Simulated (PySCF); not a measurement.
Spectrum to structure. Computed with TDDFT B3LYP/def2-SVPD, vertical, gas phase, core orbitals frozen in the response in PySCF. Geometries: GFN2-xTB, one conformer each.

```json
{"state": "S1", "ν̃ (cm⁻¹)": "48860", "f": "0.0097", "main configurations (H = HOMO, L = LUMO)": "H→L (64%), H-1→L (32%)"}
{"state": "S2", "ν̃ (cm⁻¹)": "49360", "f": "0.0021", "main configurations (H = HOMO, L = LUMO)": "H-1→L (64%), H→L (32%)"}
{"state": "S3", "ν̃ (cm⁻¹)": "53540", "f": "0.010", "main configurations (H = HOMO, L = LUMO)": "H→L+1 (70%), H-2→L (20%)"}
{"state": "S4", "ν̃ (cm⁻¹)": "54010", "f": "0.038", "main configurations (H = HOMO, L = LUMO)": "H-2→L (58%), H→L+1 (24%), H-1→L+1 (10%)"}
{"state": "S5", "ν̃ (cm⁻¹)": "54860", "f": "0.028", "main configurations (H = HOMO, L = LUMO)": "H-1→L+1 (85%), H-2→L (10%)"}
{"state": "S6", "ν̃ (cm⁻¹)": "56270", "f": "0.014", "main configurations (H = HOMO, L = LUMO)": "H→L+2 (76%)"}
{"state": "S7", "ν̃ (cm⁻¹)": "57260", "f": "0.025", "main configurations (H = HOMO, L = LUMO)": "H→L+3 (48%), H-3→L (14%), H-1→L+2 (14%)"}
{"state": "S8", "ν̃ (cm⁻¹)": "57630", "f": "0.016", "main configurations (H = HOMO, L = LUMO)": "H-1→L+2 (40%), H-1→L+3 (19%), H→L+3 (18%)"}
```

**Question.** Which structure fits? All have the formula C4H12OSi2.
A. `CC(=O)CC([SiH3])[SiH3]`
B. `C(CC=O)[SiH2]C[SiH3]`
C. `C[C@H](O)C1[SiH2]C[SiH2]1`
D. `O=CCCC[SiH2][SiH3]`

**Answer.** C. Its S1, at 6.06 eV, is the highest among the candidates; the nearest of the others has S1 at 4.50 eV. S1 is HOMO→LUMO (64%), HOMO-1→LUMO (32%). Löwdin shares by element: HOMO oxygen 40%, carbon 26% or more, silicon 8% or more (atoms not listed hold the other 25%); LUMO silicon 32%, carbon 18% or more (atoms not listed hold the other 50%). At the same level the other candidates give, for their lowest levels:
- `O=CCCC[SiH2][SiH3]`: 4.35 eV (f 0.000); 6.16 eV (f 0.002); 6.59 eV (f 0.004); 6.62 eV (f 0.001); 6.94 eV (f 0.037); T1 3.77 eV; HOMO -7.37, LUMO -1.14 eV
- `CC(=O)CC([SiH3])[SiH3]`: 4.50 eV (f 0.000); 5.97 eV (f 0.001); 6.40 eV (f 0.007); 6.46 eV (f 0.009); 6.84 eV (f 0.006); T1 4.01 eV; HOMO -7.32, LUMO -1.19 eV
- `O=CCC[SiH2]C[SiH3]`: 4.31 eV (f 0.000); 5.58 eV (f 0.003); 6.17 eV (f 0.000); 6.46 eV (f 0.001); 6.75 eV (f 0.009); T1 3.76 eV; HOMO -7.50, LUMO -1.46 eV

The values belong to the conformer `[CH3:1][C@H:2]([OH:3])[CH:4]1[SiH2:5][CH2:6][SiH2:7]1`: C1–C2–C4–Si5 178°, H–O3–C2–C1 -64°.
Triplets come from the Tamm–Dancoff approximation.

Timing: 4 timed runs behind this (TDDFT B3LYP/def2-SVPD; inputs of 19 atoms) took 95 s to 1.8 min of wall time each, on one thread of Arm Neoverse N1 or Intel Xeon at 2.7 GHz. The hosts were shared, so the times are rough.
